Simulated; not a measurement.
Consider the substitution at a C–Si bond: `NC[SiH](Cl)Cl` + `BNC` → `BN(C)CN` + dichlorosilane.

Calculated with an electronic-structure code (gas phase, PBE0-D4/def2-TZVP geometries, no zero-point term in ΔE). CBS: MP2 limit from def2 TZ/QZ plus the TZ coupled-cluster correction, frozen cores. One conformer a species, not always the lowest.

```tsv
species	HF/def2-QZVPP energy (Eh)
`NC[SiH](Cl)Cl`	-1303.38186
`BNC`	-120.57397
`BN(C)CN`	-214.66757
`Cl[SiH2]Cl`	-1209.27312
```

(1) Work out ΔE.

Largest T1 diagnostic among the species: 0.012.

## Answers

(1) ΔE = (-214.66757) + (-1209.27312) − (-1303.38186) − (-120.57397) = 0.01514 Eh = +0.41 eV. CCSD(T)/CBS gives +0.45 eV.

Wall times of runs on species here: PBE0-D4/def2-TZVP vibrational analysis (2 runs), 25 to 28 s each. They ran on 2 to 4 threads of Arm Neoverse V2 (where recorded). Some shared hosts; development build.
